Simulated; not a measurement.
Program: an electronic-structure code. Geometries: PBE0-D4/def2-TZVP. ΔE: electronic, gas phase. CCSD(T)/CBS adds triple-zeta CCSD(T) − MP2 to the extrapolated MP2 energy (def2 sets, frozen cores). This one scheme is used for every species. DFT in def2-TZVPP. For Ti outer-core shells are correlated without core-valence functions, which leaves a few kJ/mol of doubt a bond. Scalar relativity is left out up to krypton. Each species was taken in one conformer, which may not be the lowest.

Consider the ligand exchange at a Ti–O bond: `C[O][Ti]([SH])([Cl])[Cl]` + HCl → `[SH][Ti]([Cl])([Cl])[Cl]` + CH₃OH.

```csv
level,ΔE (eV)
r2SCAN-D4,0.10
SCS-MP2/def2-TZVPP,0.13
```

**Question.** What does CCSD(T)/CBS give? (Estimate.)

**Answer.** The calculation gave: +0.11 eV. The listed levels differ from it by -0.01, 0.02 eV.

Largest T1 diagnostic among the species: 0.026, so the coupled-cluster value is less sure than usual.

CCSD(T)/CBS has its own doubt, a few kJ/mol and more with outer-core shells, so smaller differences from it don't rank the levels.

Wall-clock times of runs on species here: PBE0-D4/def2-TZVP vibrational analysis (3 runs), 1.5 s to 3.7 min each. They ran on 2 to 4 threads (processor not recorded). Development build of the program.
